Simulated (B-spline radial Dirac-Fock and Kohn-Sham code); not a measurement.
## Lr⁺: eigenvalues, ΔSCF and the reference

System: lawrencium as Lr⁺, configuration [Rn] 5f14 7s2.

The density-functional columns are spherical, spin-unpolarised Dirac-Kohn-Sham results without Breit or QED terms: −ε is minus the orbital energy of the initial state and ΔSCF the difference of two total energies. The reference in the last column comes from multi-electron Dirac-Fock with separately optimised hole states, Breit and Lamb-shift corrections added in first order. All numbers are from a B-spline atomic structure program, in eV; a selection of levels is shown. The Kohn-Sham columns are given as differences from the reference. For the 1s level of heavy atoms much of the gap between ΔSCF and the reference is the Breit and QED part, -1104.4 eV here; for other levels the error of the functional can be larger.

| level | PBE −ε − DF | PBE ΔSCF − DF | LDA −ε − DF | LDA ΔSCF − DF | Dirac-Fock |
| --- | --- | --- | --- | --- | --- |
| 1s | +288.3 | +1231.0 | +179.9 | +1118.2 | 152970.7 |
| 2s | -159.7 | +22.3 | -178.9 | +3.5 | 30105.7 |
| 2p1/2 | -67.9 | +177.4 | -78.2 | +167.1 | 29116.4 |
| 2p3/2 | -153.0 | +19.5 | -156.2 | +16.7 | 22371.5 |
| 3s | -122.7 | -69.6 | -127.9 | -74.5 | 7948.3 |
| 3p1/2 | -94.1 | -35.2 | -96.5 | -37.5 | 7495.2 |
| 3p3/2 | -102.2 | -55.1 | -102.8 | -55.6 | 5883.9 |
| 3d3/2 | -76.7 | -18.6 | -76.5 | -18.3 | 5192.0 |
| 3d5/2 | -81.4 | -26.9 | -81.0 | -26.5 | 4893.1 |
| 4s | -74.7 | -52.6 | -76.9 | -54.8 | 2198.7 |
| 4p1/2 | -62.9 | -40.5 | -63.9 | -41.5 | 1986.3 |
| 4p3/2 | -61.7 | -42.4 | -62.4 | -43.1 | 1539.6 |
| 4d3/2 | -46.2 | -26.5 | -46.2 | -26.4 | 1208.7 |
| 4d5/2 | -45.9 | -27.0 | -45.9 | -26.9 | 1130.8 |
| 4f5/2 | -24.6 | -4.1 | -24.1 | -3.5 | 693.7 |
| 4f7/2 | -25.2 | -5.0 | -24.6 | -4.4 | 672.3 |
| 5s | -31.1 | -20.3 | -30.8 | -19.9 | 533.5 |
| 5p1/2 | -25.3 | -14.7 | -24.6 | -14.0 | 442.9 |
| 5p3/2 | -27.3 | -17.6 | -27.4 | -17.7 | 326.6 |
| 5d3/2 | -17.7 | -8.5 | -17.6 | -8.4 | 193.2 |
| 5d5/2 | -17.7 | -8.7 | -17.7 | -8.7 | 175.9 |
| 5f5/2 | -4.9 | +2.8 | -4.7 | +3.0 | 25.84 |
| 5f7/2 | -5.0 | +2.6 | -4.8 | +2.8 | 23.28 |
| 6s | -10.6 | -3.5 | -10.3 | -3.2 | 88.72 |
| 6p1/2 | -6.3 | +0.4 | -5.9 | +0.8 | 58.51 |
| 6p3/2 | -5.2 | +0.7 | -4.9 | +1.0 | 39.01 |
| 7s | -1.6 | +1.7 | -1.3 | +2.0 | 13.09 |

For the outermost level NIST gives 14.54 ± 0.04 eV (theoretical); the differences from it are PBE −ε -3.10, PBE ΔSCF +0.24, LDA −ε -2.80, LDA ΔSCF +0.58, Dirac-Fock -1.45 eV.

Values without a named source are computed, but for edge energies of neutral atoms, which are taken from tables.
